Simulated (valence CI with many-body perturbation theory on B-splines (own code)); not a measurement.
**Hyperfine factors and g values of Lv12+**

Level of theory: configuration interaction combined with many-body perturbation theory (CI+MBPT): four valence electrons over a frozen Dirac-Fock core [Rn] 5f14, radial functions for each j: 7 s, 7 p, 8 d, 6 f, 4 g, 1 h, with the one-electron correlation potential Σ1 (screened to all orders), the two-electron term Σ2, the three-electron term Σ3, Breit, model QED; selected single and double excitations, second order for the rest, scaled by the run's own slope (own B-spline code, finite nucleus).

No measured levels were compared; by estimate terms of the open shell hold to 2 to 4 % of their energy, and close levels can change places. Excitations out of the core, of the other parity, are not computed and may begin above about 46.6 eV (a cautious bound); beyond it only levels of the ground parity were kept, without lifetimes. The start configuration was taken from a lighter ion of the sequence.

A/g_I is the dipole constant over the nuclear g factor μ/I (μ in nuclear magnetons, uniformly magnetised nucleus), B/Q the quadrupole constant per barn. Both hold the static response of the core; the bare values leave it out. Large factors of s and p1/2 electrons are usually good to 5 to 10 %; those of open d and f shells near neutrality can be off by tens of per cent, and small factors of p3/2, d and f electrons come from cancelling terms and can be off by a factor of two or in sign, in half-filled shells by more. B is blank for J = 1/2, where it vanishes, and for nearly pure S terms. Energies count from the lowest level. Levels with J = 0 are left out.

Levels are named by their leading jj configuration (3d3/2^4 stands for four electrons in 3d with j = 3/2), which in mixed levels can hold well under half, so a name can repeat and another be missing. Letters in brackets count levels of one name in rising energy.

```
                     Level  E (cm⁻¹)      g  A/g_I (MHz)  A/g_I bare  B/Q (MHz/b)  B/Q bare
       (6d3/2^3 6d5/2) J=1     49351  1.500        -4640       -1170         1370      1030
       (6d3/2^3 6d5/2) J=4     64661  1.077         1110        4320         -497     -1640
       (6d3/2^3 6d5/2) J=2     65014  1.234        -1370        2430         5330      4430
       (6d3/2^3 6d5/2) J=3     69440  1.143         -176        3680         4230      3090
 (6d3/2^2 6d5/2^2) J=2 [a]    110430  1.249         -705         608         2960      2860
 (6d3/2^2 6d5/2^2) J=4 [a]    113700  1.154         62.1        3320        -2630     -3040
 (6d3/2^2 6d5/2^2) J=3 [a]    114790  1.170         67.1        2560         1140       970
     (6d3/2^2 6d5/2^2) J=5    120800  1.087         1290        3900         3980      3050
     (6d3/2^2 6d5/2^2) J=1    123150  1.113         -983        3490          972       660
     (6d3/2^2 6d5/2^2) J=6    125300  1.080         1190        4170         5090      3820
 (6d3/2^2 6d5/2^2) J=3 [b]    128580  1.083         1110        4720          998       780
 (6d3/2^2 6d5/2^2) J=2 [b]    129660  1.102         1670        4610         2460      2000
 (6d3/2^2 6d5/2^2) J=4 [b]    130140  1.035         1840        4380        -1000      -568
 (6d3/2^2 6d5/2^2) J=2 [c]    143960  0.984         2940        6250         -987     -1120
 (6d3/2^2 6d5/2^2) J=4 [c]    149180  1.200         -729        2800         8400      7250
 (6d3/2^2 6d5/2^2) J=2 [d]    161260  1.149         82.3        3920        -3230     -2530
   (6d3/2 6d5/2^3) J=4 [a]    175050  1.160          543        2800        -5430     -5080
   (6d3/2 6d5/2^3) J=3 [a]    175410  1.191          238        2030         1040      1490
   (6d3/2 6d5/2^3) J=1 [a]    180640  0.957         3800        3450         1510       904
       (6d3/2 6d5/2^3) J=5    183020  1.145          630        3530        -3190     -2910
       (6d3/2 6d5/2^3) J=6    184930  1.085         1370        3860         7280      6730
   (6d3/2 6d5/2^3) J=2 [a]    189820  1.051         1650        4520         3810      2670
   (6d3/2 6d5/2^3) J=3 [b]    193080  1.091         1290        3920         2010      2610
   (6d3/2 6d5/2^3) J=1 [b]    207080  1.426        -3860         683        -3140     -2380
   (6d3/2 6d5/2^3) J=3 [c]    208090  1.067         1650        4270         6260      5040
   (6d3/2 6d5/2^3) J=4 [b]    210240  1.052         2180        4650         6760      6340
   (6d3/2 6d5/2^3) J=2 [b]    213140  1.130          552        3680        -8390     -6980
          (6d3/2^3 7s) J=1    224050  0.300      -135000     -124000        -3130     -2870
          (6d3/2^3 7s) J=2    230800  1.099       135000      127000        -6170     -5710
             (6d5/2^4) J=4    245980  1.165          658        2980        -5650     -4400
             (6d5/2^4) J=2    255520  1.095         2160        3130         3590      2620
(6d3/2^2 6d5/2 7s) J=3 [a]    275310  1.230        74400       71300        -2580     -2820
(6d3/2^2 6d5/2 7s) J=2 [a]    277560  1.256        29900       30500         1020       576
(6d3/2^2 6d5/2 7s) J=1 [a]    283190  1.832        97200       93000         1590      1090
(6d3/2^2 6d5/2 7s) J=4 [a]    286970  1.157        39500       39500         3880      2570
```

Timing: the calculation behind this needed 5.6 min on one thread of Intel Xeon at 2.3 GHz. The host was shared with other jobs, which can slow a run.
